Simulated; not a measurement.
The numbers below are computed, except where a source is named.
At+, configuration [Xe] 4f12.5 5d10 6s2 6p5.5 (fractional occupations, a model configuration).

Code: a radial shooting solver on a logarithmic mesh with Libxc functionals. Model: scalar-relativistic Kohn-Sham, LDA (Slater exchange, Perdew-Wang correlation), spin-unpolarised, spherical densities, finite nucleus; Fermi nuclear charge, rms radius 5.5391 fm.

Energy parts (eV):
total: -621408.18
kinetic: 709294.61
electron-nucleus: -1553941.70
Hartree: 234036.80
exchange-correlation: -10797.89

Orbitals (lengths in bohr, moments of r in powers of bohr):
| orbital | occ. | eigenvalue (eV) | <r> | <r^4> |
|---|---|---|---|---|
| 1s | 2 | -95827.81 | 0.01530 | 2.961e-07 |
| 2s | 2 | -17414.76 | 0.06436 | 0.00004208 |
| 2p | 6 | -14830.99 | 0.05885 | 0.00003574 |
| 3s | 2 | -4287.755 | 0.1661 | 0.001499 |
| 3p | 6 | -3554.363 | 0.1686 | 0.001699 |
| 3d | 10 | -2837.374 | 0.1529 | 0.001304 |
| 4s | 2 | -1041.359 | 0.3623 | 0.03142 |
| 4p | 6 | -799.6876 | 0.3867 | 0.04219 |
| 4d | 10 | -530.5266 | 0.4031 | 0.05437 |
| 4f | 12.5 | -236.9930 | 0.4090 | 0.07194 |
| 5s | 2 | -212.5338 | 0.7737 | 0.6349 |
| 5p | 6 | -140.3080 | 0.8719 | 1.059 |
| 5d | 10 | -59.3327 | 1.065 | 2.644 |
| 6s | 2 | -31.8288 | 1.822 | 20.41 |
| 6p | 5.5 | -16.7679 | 2.309 | 56.05 |

The highest occupied level is 6p at -16.768 eV. Summed over all electrons, <r^2> = 66.26 bohr^2, which gives a Langevin (diamagnetic) susceptibility term of -52.5 x 10^-6 cm^3/mol. The electron density at the nucleus is 3.791e+06 e/bohr^3 (large components only).

The run behind this took 0.14 s (wall time) on one thread (processor not recorded).
